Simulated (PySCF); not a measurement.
C4H6F2OS.
Atom-mapped SMILES: `[CH3:1][S@@:2](=[O:3])/[CH:4]=[CH:5]/[CH:6]([F:7])[F:8]` (hydrogens: H9, H10, H11 on C1; H12 on C4; H13 on C5; H14 on C6)

Level of theory: TDDFT B3LYP/def2-SVPD, vertical, gas phase, core orbitals frozen in the response in PySCF. Isolated species at its GFN2-xTB geometry (one conformer only). Torsions of this conformer, `[CH3:1][S@@:2](=[O:3])/[CH:4]=[CH:5]/[CH:6]([F:7])[F:8]`: C1–S2–C4–C5 -114°, C4–C5–C6–F7 0°.

Kohn–Sham orbitals with the atoms that hold most of them (Löwdin shares over 4%, at most four atoms; ? is withheld):

```json
{"orbital": "HOMO-3", "ε (eV)": "-9.94", "atoms": "F8 24%, F7 21%, C6 17%, C5 14%"}
{"orbital": "HOMO-2", "ε (eV)": "-8.69", "atoms": "C4 34%, C5 31%, O3 14%, C6 4%"}
{"orbital": "HOMO-1", "ε (eV)": "-8.16", "atoms": "?"}
{"orbital": "HOMO", "ε (eV)": "-7.05", "atoms": "?"}
{"orbital": "LUMO", "ε (eV)": "?", "atoms": "C5 30%, C4 30%, S2 9%, C1 7%"}
{"orbital": "LUMO+1", "ε (eV)": "0.10", "atoms": "S2 48%, C1 11%, O3 8%, C4 8%"}
{"orbital": "LUMO+2", "ε (eV)": "0.18", "atoms": "S2 37%, C1 16%, C4 10%, O3 7%"}
```

Give the leading atoms of the HOMO.

O3 (bonded to S) 47%; S2 (bonded to 2 C and O) 30%; C1 (bonded to S and 3 H) 8%; C4 (bonded to C, S and H) 6%. By element: oxygen 47%, sulfur 30%, carbon 15% or more.

Which atoms hold the HOMO-1, and with what shares?

O3 (bonded to S) 57%; C4 (bonded to C, S and H) 12%; S2 (bonded to 2 C and O) 12%; C1 (bonded to S and 3 H) 9%. By element: oxygen 57%, carbon 21% or more, sulfur 12%.

What is the LUMO energy, and the HOMO–LUMO gap?

ε(LUMO) = -1.39 eV; the gap is 5.67 eV (0.2083 hartree).

How does S1 compare with the orbital gap of 5.67 eV?

S1 is at 4.79 eV (f = 0.058), 0.88 eV below the gap, made of HOMO→LUMO (96%). 

Give energy, strength and leading configuration of S1 and S2, and follow the Löwdin shares of the leading atoms from the occupied to the empty orbital.

- S1 (4.79 eV, f 0.058), HOMO→LUMO (96%): O3 47% → at most 7%, S2 30% → 9%, C5 at most 7% → 30%, C4 6% → 30%
- S2 (5.76 eV, f 0.018), HOMO-1→LUMO (91%): O3 57% → at most 7%, C4 12% → 30%, C5 at most 10% → 30%

Löwdin shares depend on the basis, the more so with diffuse functions.

On Arm Neoverse V1, one thread, on a shared host, this took 40 s of wall time and 0.83 GiB of memory at its peak.
